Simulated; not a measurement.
Nd+, configuration [Xe] 4f4 7s1 (not the ground configuration). Method: scalar-relativistic Kohn-Sham, LDA (Slater exchange, Perdew-Wang correlation), spin-unpolarised, spherical densities, point nucleus; computed with a radial shooting solver on a logarithmic mesh with Libxc functionals.

X-ray form factor f0, the Fourier transform of the density (f0(0) = 59):

sin(theta)/lambda (1/angstrom),f0 (electrons)
0.05,57.438
0.1,55.113
0.15,52.165
0.2,48.708
0.25,45.298
0.3,42.146
0.4,36.801
0.5,32.523
0.6,28.951
0.8,23.337
1,19.512
1.25,16.469
1.5,14.257
2,10.432

Timing: the run behind this took 0.21 s of wall time on one thread (processor not recorded).
